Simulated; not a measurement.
Fr72+, 15 electrons, occupied as [Ne] 3s2 3p3. Calculated with a radial shooting solver on a logarithmic mesh with Libxc functionals: scalar-relativistic Kohn-Sham, SCAN, spin-polarised, spherical densities, finite nucleus; open shells are filled with parallel spins first (spin-orbit coupling, left out, can overturn this in heavy ions); meta-GGA in the generalised Kohn-Sham scheme; Fermi nuclear charge, rms radius 5.6951 fm.

Unscreened Slater integrals over Kohn-Sham orbitals (hartree). They are taken over the spin-up orbitals.

| integral | value |
|---|---|
| F0(3p,3p) | 6.0108 |
| F2(3p,3p) | 2.9919 |
| F0(3p,3s) | 5.9960 |
| G1(3p,3s) | 3.8921 |
| F0(3p,2p) | 7.9543 |
| F2(3p,2p) | 2.0742 |
| G0(3p,2p) | 0.83949 |
| G2(3p,2p) | 0.93053 |
| F0(3p,2s) | 7.7807 |
| G1(3p,2s) | 0.66524 |
| F0(3s,3s) | 5.9965 |
| F0(3s,2p) | 7.8224 |
| G1(3s,2p) | 0.83619 |
| F0(3s,2s) | 7.7156 |
| G0(3s,2s) | 0.68102 |
| F0(2p,2p) | 16.155 |
| F2(2p,2p) | 7.6105 |
| F0(2p,2s) | 15.261 |
| G1(2p,2s) | 8.8365 |
| F0(2s,2s) | 14.720 |

Derived for the open shells (J is the average intra-shell exchange parameter used in DFT+U). 3p: J = F2/5 = 0.5984 hartree.

The calculation behind this needed 0.14 s of wall time on one thread (processor not recorded).
